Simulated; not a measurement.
Initial-state core-level shifts of neutral darmstadtium when its valence configuration changes from [Rn] 5f14 6d9 7s1. All-electron calculation, scalar-relativistic Kohn-Sham, PBEsol, spin-unpolarised, spherical densities, point nucleus. Program: a radial shooting solver on a logarithmic mesh with Libxc functionals. Shifts are changes of the shell-averaged eigenvalues in eV (positive: less bound).

valence                    3s       4d      5s      5d
5f14 6d10              +1.398   +1.387  +1.383  +1.391
5f14 6d9 7s0.5 7p0.5   -1.278   -1.283  -1.285  -1.283
5f14 6d8.5 7s1 7p0.5   -2.053   -2.051  -2.049  -2.051
5f14 6d6.5 7s1 7p2.5   -9.974   -9.946  -9.921  -9.919
5f14 6d8 7s1 7p1       -4.040   -4.034  -4.030  -4.032
5f14 6d9.5 7p0.5       -0.541   -0.551  -0.557  -0.550
5f13 6d9 7s2          -10.648  -10.263  -9.718  -8.724
5f14 6d8 7s2           -1.560   -1.546  -1.538  -1.546
5f13 6d10 7s1          -8.945   -8.576  -8.042  -7.043

Cost: 10 timed runs behind this took 0.18 to 0.2 s of wall time each (median 0.18 s), on one thread (processor not recorded).
